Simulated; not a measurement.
F I, 9 electrons, occupied as 2s2 2p5 3s2 (not the ground configuration). All-electron calculation, scalar-relativistic Kohn-Sham, revPBE, spin-polarised, spherical densities, point nucleus; open shells are filled with parallel spins first. Program: a radial shooting solver on a logarithmic mesh with Libxc functionals.

X-ray form factor f0, the Fourier transform of the density (f0(0) = 9):

sin(theta)/lambda (1/angstrom)  f0 (electrons)
0.05                                     8.444
0.1                                      7.321
0.15                                     6.334
0.2                                      5.597
0.25                                     4.975
0.3                                      4.373
0.4                                      3.189
0.5                                      2.161
0.6                                      1.374
0.8                                      0.459
1                                        0.102
1.25                                    -0.012
1.5                                     -0.011
2                                        0.023

The run behind this took 0.12 s on one thread of Arm Neoverse N1. The host was shared, so the time is rough.
